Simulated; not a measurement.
The numbers below are computed, except where a source is named.
Task: The nobelium ion No+, [Rn] 5f14 7s1. Code: a radial shooting solver on a logarithmic mesh with Libxc functionals. Model: non-relativistic Kohn-Sham, r2SCAN, spin-polarised, spherical densities, point nucleus; meta-GGA in the generalised Kohn-Sham scheme. Every spin shell is full or empty, so the densities are truly spherical. Functionals are evaluated on that one density, not self-consistently. Rank these exchange functionals by their error against the exact value of the orbitals, and give that value: LDA, B88, PBE, PBEsol, PW86, OPTX, WC, SOGGA, MS2, Tao-Mo, MVS.

Result: Exact: -511.714 hartree. From best to worst, with 100 (|E| - |E exact|)/|E exact| (equal figures are ties): MVS +0.06, B88 +0.08, PBE -0.30, PW86 -0.44, WC -0.53, MS2 -0.65, Tao-Mo -0.80, PBEsol -1.59, SOGGA -1.60, OPTX +2.21, LDA -3.37.

Timing: the calculation behind this needed 0.85 s of wall time on one thread (processor not recorded).
